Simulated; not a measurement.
The cluster C₂₃⁺, relaxed as a doublet with UKS PBE-D4/def2-SVP, starting from the GFN2-xTB geometry. Force threshold 0.03 eV/Å.

Another isomer (doublet) lies 6.11 eV lower at PBE0-D4/def2-TZVP; other spin states weren't run for this one.

Start:

```csv
atom,x (Å),y (Å),z (Å)
C1,-0.763,1.873,2.180
C2,0.478,0.106,0.915
C3,-1.920,-3.457,-0.021
C4,-1.595,-0.026,0.653
C5,0.173,3.625,0.845
C6,0.947,-1.318,-1.499
C7,1.067,1.065,-1.694
C8,1.282,2.210,-0.848
C9,-3.037,-2.905,0.298
C10,1.880,0.170,0.628
C11,2.208,1.195,-0.379
C12,-0.766,-3.017,-0.388
C13,-0.481,3.044,1.859
C14,0.699,3.244,-0.224
C15,2.278,-0.966,-1.211
C16,-2.800,-0.593,0.645
C17,2.452,0.477,-1.618
C18,-0.426,-0.517,-0.232
C19,-3.447,-1.686,0.534
C20,-0.672,0.651,1.512
C21,0.196,-0.055,-1.519
C22,2.269,-1.158,0.184
C23,-0.022,-1.963,-0.622
```

```json
{"step": "1", "energy (eV)": "-23770.6013", "largest force component (eV/Å)": "1.288", "SCF passes": "65"}
{"step": "2", "energy (eV)": "-23770.8351", "largest force component (eV/Å)": "0.606", "SCF passes": "45"}
{"step": "3", "energy (eV)": "-23770.8934", "largest force component (eV/Å)": "0.402", "SCF passes": "47"}
{"step": "4 (rejected)", "energy (eV)": "-23770.5553", "largest force component (eV/Å)": "1.814", "SCF passes": "54"}
{"step": "5", "energy (eV)": "-23770.9556", "largest force component (eV/Å)": "0.336", "SCF passes": "51"}
{"step": "6", "energy (eV)": "-23770.9768", "largest force component (eV/Å)": "0.329", "SCF passes": "44"}
{"step": "7", "energy (eV)": "-23770.9924", "largest force component (eV/Å)": "0.181", "SCF passes": "43"}
{"step": "8", "energy (eV)": "-23771.0050", "largest force component (eV/Å)": "0.172", "SCF passes": "44"}
{"step": "9", "energy (eV)": "-23771.0087", "largest force component (eV/Å)": "0.120", "SCF passes": "45"}
{"step": "10", "energy (eV)": "-23771.0114", "largest force component (eV/Å)": "0.115", "SCF passes": "45"}
{"step": "11", "energy (eV)": "-23771.0133", "largest force component (eV/Å)": "0.065", "SCF passes": "46"}
{"step": "12", "energy (eV)": "-23771.0150", "largest force component (eV/Å)": "0.051", "SCF passes": "45"}
{"step": "13", "energy (eV)": "-23771.0158", "largest force component (eV/Å)": "0.028", "SCF passes": "45"}
```

Force components are those of the run's own axes.

End:

Cartesian coordinates in Å:
```
C -0.827 1.852 2.341
C 0.529 0.122 0.956
C -1.998 -3.543 -0.049
C -1.563 -0.038 0.686
C 0.087 3.630 0.838
C 0.935 -1.345 -1.525
C 1.127 1.051 -1.720
C 1.339 2.251 -0.913
C -3.027 -2.803 0.261
C 1.931 0.217 0.629
C 2.274 1.230 -0.451
C -0.858 -3.002 -0.381
C -0.542 2.975 1.835
C 0.629 3.177 -0.215
C 2.289 -0.962 -1.228
C -2.780 -0.610 0.647
C 2.498 0.456 -1.663
C -0.392 -0.553 -0.198
C -3.572 -1.635 0.532
C -0.648 0.687 1.540
C 0.214 -0.080 -1.527
C 2.359 -1.077 0.179
C -0.004 -2.000 -0.574
```

By distances, no bond broke or formed. The bond that changes most is C10–C11, from 1.47 to 1.52 Å (atoms count from 1).

No frequencies were taken in this run, so the end may be a saddle point.

Run time 72 s (2 threads of AMD EPYC 7R13 on a shared host and a share (18 GiB) of an NVIDIA H100 80GB HBM3), peak host memory 0.99 GiB.
